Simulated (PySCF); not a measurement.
Variants of one PySCF input: LiCa

Base input, run as `OMP_NUM_THREADS=1 python input.py` with PySCF 2.14:

```python
from pyscf import gto, scf
from pyscf.prop.polarizability import uhf as pol

mol = gto.M(
    atom='Li 0 0 0; Ca 0 0 2.875',
    basis='3-21g',
    charge=0,
    spin=1,
    verbose=4,
)
mf = scf.UHF(mol)
mf.kernel()
print('polarizability (a.u.)')
print(pol.Polarizability(mf).polarizability().round(4))
mf.dip_moment()
print('orbital energies (hartree):', [e[max(0, n-3):n+3].round(4) for e, n in zip(mf.mo_energy, mol.nelec)])
```

Base result: E(SCF) = -680.777216 Eh, 13 cycles, ⟨S²⟩ = 0.850, μz(SCF) = -0.95 D, α(xx, yy, zz) = 259.9, 259.9, 573.2 bohr³. The basis is very small, so the numbers show the basis as much as the system. The bond length is a typed value, not an optimised one. No search for the lowest solution was made.

Hardware: Intel Xeon 6975P-C, 1 thread, shared host. Wall time 0.53 s, peak memory 0.11 GiB.

Each row names what differs from the base; energies in brackets are changes from the base.

| change | result |
| --- | --- |
| basis set: 3-21g → lanl2dz; core potential: off → on | E(SCF) = -43.635713 Eh, 12 cycles, ⟨S²⟩ = 0.848, μz(SCF) = -0.93 D, α(xx, yy, zz) = 255.2, 255.2, 539.2 bohr³ |
| geometry: bond 2.875 → bond 2.789 | E(SCF) = -680.772729 Eh (+0.1221 eV), 13 cycles, ⟨S²⟩ = 0.846, μz(SCF) = -0.96 D, α(xx, yy, zz) = 277.5, 277.5, 562.0 bohr³ |
| electric field along z (a.u.): none → 0.05 [may be another electronic state] | E(SCF) = -681.290829 Eh (-13.9761 eV), 10 cycles, ⟨S²⟩ = 0.751, μz(SCF) = 45.91 D, α(xx, yy, zz) = 141.0, 141.0, 81.3 bohr³ |
| charge: 0 → 1; spin (2S): 1 → 0 [another spin of the ion may lie lower] | E(SCF) = -680.624916 Eh (+4.1443 eV), 11 cycles, α(xx, yy, zz) = 110.2, 110.2, 144.2 bohr³ |
| step after the SCF: polarizability → ccsd(t); frozen orbitals: default → 0 | E(SCF) = -680.777216 Eh (+0.0000 eV), 13 cycles, E(CCSD) − E(SCF) = -0.03082 Eh, (T) = -0.00039 Eh, ⟨S²⟩ = 0.850, μz(SCF) = -0.95 D |
| functional: none (Hartree–Fock) → pbe0; SCF type: UHF → UKS; step after the SCF: polarizability → analyze | E(SCF) = -681.440566 Eh, 9 cycles, ⟨S²⟩ = 0.771, μz(SCF) = -0.96 D |
| smearing width (hartree): none → 0.2; step after the SCF: polarizability → none [unsound on purpose] [smearing does not keep the typed spin] | E(SCF) = -680.173850 Eh (+16.4184 eV), 9 cycles, μz(SCF) = 2.28 D |
| step after the SCF: polarizability → gradient | E(SCF) = -680.777216 Eh (+0.0000 eV), 13 cycles, ⟨S²⟩ = 0.850, μz(SCF) = -0.95 D, gradient on the second atom -0.0249 Eh/bohr |
| basis set: 3-21g → 6-31g | E(SCF) = -684.126964 Eh (-91.1513 eV), 12 cycles, ⟨S²⟩ = 0.840, μz(SCF) = -0.96 D, α(xx, yy, zz) = 231.1, 231.1, 530.5 bohr³ |
| charge: 0 → 2 [another spin of the ion may lie lower] | E(SCF) = -680.257769 Eh (+14.1349 eV), 8 cycles, ⟨S²⟩ = 0.750, α(xx, yy, zz) = 45.2, 45.2, 48.3 bohr³ |
| charge: 0 → 1; spin (2S): 1 → 2 [another spin of the ion may lie lower] [a high spin state] | E(SCF) = -680.585573 Eh (+5.2149 eV), 9 cycles, ⟨S²⟩ = 2.000, α(xx, yy, zz) = 148.5, 148.5, 165.4 bohr³ |
| functional: none (Hartree–Fock) → 0.5*hf+0.5*b88,lyp; SCF type: UHF → UKS; step after the SCF: polarizability → analyze | E(SCF) = -681.647655 Eh, 10 cycles, ⟨S²⟩ = 0.771, μz(SCF) = -1.03 D |
| basis set: 3-21g → sbkjc; core potential: off → on | E(SCF) = -0.788684 Eh, 12 cycles, ⟨S²⟩ = 0.858, μz(SCF) = -0.14 D, α(xx, yy, zz) = 281.3, 281.3, 524.6 bohr³ |
| length unit: angstrom → bohr [unsound on purpose] | E(SCF) = -680.501067 Eh (+7.5144 eV), 11 cycles, ⟨S²⟩ = 0.814, μz(SCF) = 0.41 D, α(xx, yy, zz) = 185.7, 185.7, 237.2 bohr³ |
| convergence threshold: default → 1e-11 | E(SCF) = -680.777216 Eh (+0.0000 eV), 14 cycles, ⟨S²⟩ = 0.850, μz(SCF) = -0.95 D, α(xx, yy, zz) = 259.9, 259.9, 573.2 bohr³ |
| basis set: 3-21g → def2-svpd | E(SCF) = -684.077143 Eh (-89.7956 eV), 15 cycles, ⟨S²⟩ = 0.861, μz(SCF) = -0.91 D, α(xx, yy, zz) = 208.7, 208.7, 681.0 bohr³ |
| smearing width (hartree): none → 0.01; step after the SCF: polarizability → none [smearing does not keep the typed spin] | E(SCF) = -680.729687 Eh (+1.2933 eV), 10 cycles, μz(SCF) = -1.05 D |
| geometry: bond 2.875 → bond 0.3 [unsound on purpose] | E(SCF) = -652.716806 Eh, 14 cycles, ⟨S²⟩ = 0.823, μz(SCF) = -0.54 D, α(xx, yy, zz) = 50.5, 115.6, 125.2 bohr³ |
| PCM solvent, dielectric constant: none → 32.6; step after the SCF: polarizability → analyze | E(SCF) = -680.780664 Eh (-0.0938 eV), ⟨S²⟩ = 0.795, μz(SCF) = -5.46 D |

Q: Order these changes by how far they move the SCF energy from the base, largest first: (1) PCM solvent, dielectric constant: none → 32.6; step after the SCF: polarizability → analyze; (2) convergence threshold: default → 1e-11; (3) electric field along z (a.u.): none → 0.05; (4) geometry: bond 2.875 → bond 2.789.

A: (3) -13.9761 eV, (4) +0.1221 eV, (1) -0.0938 eV, (2) +0.0000 eV.
